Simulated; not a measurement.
Reaction (substitution at a C–Al bond): `C=[CH][AlH][CH3]` + `CCCCO` → `C=COCCCC` + `[CH3][AlH2]`

Computed with an electronic-structure code on PBE0-D4/def2-TZVP structures; ΔE is electronic, products minus reactants. CCSD(T)/CBS is the MP2 limit (def2-TZVPP, def2-QZVPP) plus CCSD(T) − MP2 in def2-TZVPP, frozen cores. This one scheme is used for every species. Functionals use def2-TZVPP. Each species was taken in one conformer, which may not be the lowest.

Q: Is it downhill or uphill in electronic energy at CCSD(T)/CBS, and by how much? (An estimate is asked.)

A: Computed: Uphill: ΔE = +51.7 kJ/mol.

Q: What do these levels give: PBE0-D4, ωB97X-V, B2PLYP, MP2/def2-TZVPP, CCSD/def2-TZVPP, SCS-MP2/def2-QZVPP? (Best estimate.)

A: the program gave: PBE0-D4 42.2, ωB97X-V 40.3, B2PLYP 47.0, MP2/def2-TZVPP 49.7, CCSD/def2-TZVPP 50.1, SCS-MP2/def2-QZVPP 51.3 kJ/mol.

Largest T1 diagnostic among the species: 0.011.

From PBE to PBE0 (25 % exact exchange), in def2-TZVPP and without D4, ΔE moves by +3.2 kJ/mol. The D4 term adds −4.6 kJ/mol with B3LYP and −2.8 kJ/mol with PBE0; it sums over pairs of atoms, weighted by their polarisabilities, and B3LYP, whose exchange is more repulsive, gets the larger term.

B3LYP here is the variant with VWN-RPA as its local correlation; programs differ in this.

Wall-clock times of runs on species here (7 to 19 atoms): PBE0-D4/def2-TZVPP single point (4 runs), 1.2 to 14 s each on 2 to 4 threads, plus one NVIDIA H100 GPU for one of the runs; CCSD(T)/def2-QZVPP single point, 6.2 min on 2 threads. They ran on AMD EPYC 7R13 or Arm Neoverse V1 (where recorded). Some hosts and some GPUs were shared, and the program was a development build.
